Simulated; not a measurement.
## Nudged elastic band run: C2H2SSe

Input:

```yaml
crystal:
  periodic: [false, false, false]
  atoms:
    - { symbol: S, position_ang: [-0.375294, -2.252555, 0.375712] }
    - { symbol: C, position_ang: [-0.357114, -0.702644, -0.009271] }
    - { symbol: C, position_ang: [0.399951, 0.533622, 0.045245] }
    - { symbol: Se, position_ang: [-1.373776, 0.663089, -0.850517] }
    - { symbol: H, position_ang: [1.268373, 0.641582, -0.614009] }
    - { symbol: H, position_ang: [0.47996, 1.052806, 1.00674] }
basis:
  gaussian: { orbitals: def2-SVP }
hamiltonian:
  xc: r2scanh
  dispersion: d4
neb:
  order_check: false
  images: 5
  f_tol: 0.03
  max_iterations: 60
  spring: 20.0
  final_atoms:
    - { symbol: S, position_ang: [-0.45622872, -2.5523059, 0.53226308] }
    - { symbol: C, position_ang: [-0.22550268, -1.01205642, 0.50798116] }
    - { symbol: C, position_ang: [-0.03711445, 0.28903987, 0.46529686] }
    - { symbol: Se, position_ang: [-0.44757405, 1.16057607, -1.18573023] }
    - { symbol: H, position_ang: [0.93277644, 1.18409479, -1.70430957] }
    - { symbol: H, position_ang: [0.27574345, 0.86655159, 1.3383987] }
  initial_path:
    images:
      - { positions_ang: [[-0.375294, -2.252555, 0.375712], [-0.357114, -0.702644, -0.009271], [0.399951, 0.533622, 0.045245], [-1.373776, 0.663089, -0.850517], [1.268373, 0.641582, -0.614009], [0.47996, 1.052806, 1.00674]] }
      - { positions_ang: [[-0.41708195, -2.27669965, 0.41076625], [-0.37974623, -0.75840584, 0.0651624], [0.39554339, 0.47466585, 0.11513385], [-1.16107816, 0.69552657, -0.88640432], [1.18374878, 0.79396024, -0.83334251], [0.42071418, 1.00685284, 1.08258433]] }
      - { positions_ang: [[-0.45886989, -2.3008443, 0.4458205], [-0.40237846, -0.81416768, 0.13959581], [0.39113577, 0.4157097, 0.18502271], [-0.94838033, 0.72796414, -0.92229164], [1.09912456, 0.94633847, -1.05267602], [0.36146835, 0.96089967, 1.15842865]] }
      - { positions_ang: [[-0.50065784, -2.32498895, 0.48087475], [-0.42501069, -0.86992952, 0.21402921], [0.38672816, 0.35675355, 0.25491156], [-0.73568249, 0.76040171, -0.95817896], [1.01450034, 1.09871671, -1.27200954], [0.30222253, 0.91494651, 1.23427298]] }
      - { positions_ang: [[-0.48584813, -2.40076126, 0.49800419], [-0.35850802, -0.91730515, 0.3120132], [0.24544729, 0.33418232, 0.32503999], [-0.63964634, 0.89379316, -1.03402939], [0.98725904, 1.12717607, -1.41610955], [0.29339617, 0.89881487, 1.26898156]] }
      - { positions_ang: [[-0.47103843, -2.47653358, 0.51513363], [-0.29200535, -0.96468079, 0.40999718], [0.10416642, 0.31161109, 0.39516842], [-0.54361019, 1.02718462, -1.10987981], [0.96001774, 1.15563543, -1.56020956], [0.28456981, 0.88268323, 1.30369013]] }
      - { positions_ang: [[-0.45622872, -2.5523059, 0.53226308], [-0.22550268, -1.01205642, 0.50798116], [-0.03711445, 0.28903987, 0.46529686], [-0.44757405, 1.16057607, -1.18573023], [0.93277644, 1.18409479, -1.70430957], [0.27574345, 0.86655159, 1.3383987]] }
```

Launched with:

```bash
$ dft run input.yaml --threads 2 --pin off --max-ram 3072MiB --backend cpu --events-out ev --progress --plain --runs-dir out
```

Output, in part (warnings, iteration lines, the closing report on the highest movable image, with atoms numbered from 0):

```
NEB end point (image 0): max|allowed force component| = 4.225e-3 eV/Å (the criterion of neb.relax_end_points is 1.000e-2)
NEB end point (image 6): max|allowed force component| = 1.353e-2 eV/Å (the criterion of neb.relax_end_points is 1.000e-2)
NEB iter   1: max|band force component| = 8.818e0 eV/Å  barrier→ = 5.7731 eV  barrier← = 5.5290 eV  Δτ_max = 0.2000 Å  (194 SCF iters)
NEB iter   2: max|band force component| = 4.487e0 eV/Å  barrier→ = 3.5738 eV  barrier← = 3.3297 eV  Δτ_max = 0.2000 Å  (169 SCF iters)
NEB iter   3: max|band force component| = 2.404e0 eV/Å  barrier→ = 2.4636 eV  barrier← = 2.2195 eV  Δτ_max = 0.0798 Å  (163 SCF iters)
NEB iter   4: max|band force component| = 1.389e0 eV/Å  barrier→ = 2.3005 eV  barrier← = 2.0565 eV  Δτ_max = 0.0923 Å  (150 SCF iters)
NEB iter   5: max|band force component| = 1.213e0 eV/Å  barrier→ = 2.1157 eV  barrier← = 1.8716 eV  Δτ_max = 0.1978 Å  (158 SCF iters)
NEB iter   6: max|band force component| = 1.417e0 eV/Å  barrier→ = 1.8482 eV  barrier← = 1.6042 eV  Δτ_max = 0.0965 Å  (168 SCF iters)
NEB iter   7: max|band force component| = 1.240e0 eV/Å  barrier→ = 1.7705 eV  barrier← = 1.5264 eV  Δτ_max = 0.1008 Å  (156 SCF iters)
NEB iter   8: max|band force component| = 1.280e0 eV/Å  barrier→ = 1.7264 eV  barrier← = 1.4824 eV  Δτ_max = 0.0466 Å  (166 SCF iters)
NEB iter   9: max|band force component| = 3.737e-1 eV/Å  barrier→ = 1.6983 eV  barrier← = 1.4543 eV  CI = image 3  Δτ_max = 0.0501 Å  (159 SCF iters)
NEB iter  10: max|band force component| = 1.528e-1 eV/Å  barrier→ = 1.6916 eV  barrier← = 1.4476 eV  CI = image 3  Δτ_max = 0.0181 Å  (157 SCF iters)
NEB iter  11: max|band force component| = 1.120e-1 eV/Å  barrier→ = 1.6892 eV  barrier← = 1.4452 eV  CI = image 3  Δτ_max = 0.0069 Å  (155 SCF iters)
NEB iter  12: max|band force component| = 5.264e-2 eV/Å  barrier→ = 1.6890 eV  barrier← = 1.4449 eV  CI = image 3  Δτ_max = 0.0056 Å  (144 SCF iters)
NEB iter  13: max|band force component| = 2.879e-2 eV/Å  barrier→ = 1.6889 eV  barrier← = 1.4448 eV  CI = image 3  Δτ_max = 0.0000 Å  (267 SCF iters)
Total energy: -78273.24860934 eV, -2876.4888308798 hartree
Atom 0 at    -0.395946    -2.452452     0.459173 Å, force    -0.001124     0.010682     0.008593 eV/Å
Atom 1 at    -0.139884    -0.926755     0.384228 Å, force     0.005614    -0.000362    -0.008632 eV/Å
Atom 2 at     0.109146     0.377285     0.239427 Å, force    -0.005069    -0.014658    -0.010416 eV/Å
Atom 3 at    -0.740247     1.294056    -1.332664 Å, force     0.011205    -0.003914     0.002632 eV/Å
Atom 4 at     0.731559     0.654691    -0.864285 Å, force    -0.013391     0.012010     0.006169 eV/Å
Atom 5 at     0.477472     0.989075     1.068021 Å, force     0.002766    -0.003758     0.001656 eV/Å
Dipole moment:     0.238995    -0.203812     0.314376 e Å
```

It converged. Another band between the same ends (5 images) ends at a top of the same energy, where a vibrational analysis finds 1 clearly imaginary mode. The orbitals stay closed-shell, which can raise the energy where a bond breaks towards radicals; this wasn't checked here.

Final band (atoms are numbered from 1 in the order of the input):

```
image  path coordinate (Å)  energy (kJ/mol)  C2–Se4 (Å)  C3–H5 (Å)  Se4–H5 (Å)
    0                 0.00              0.0        1.90       1.10        2.65
    1                 0.47             73.8        2.32       1.08        2.40
    2                 0.94            145.7        2.74       1.11        2.15
    3                 1.41            163.0        2.87       1.30        1.67
    4                 1.84            109.7        2.80       1.80        1.48
    5                 2.26             40.8        2.75       2.26        1.46
    6                 2.69             23.5        2.76       2.54        1.47
```

The run took 3.9 min on 2 threads of Arm Neoverse V2, on a shared host, peak memory 0.22 GiB.
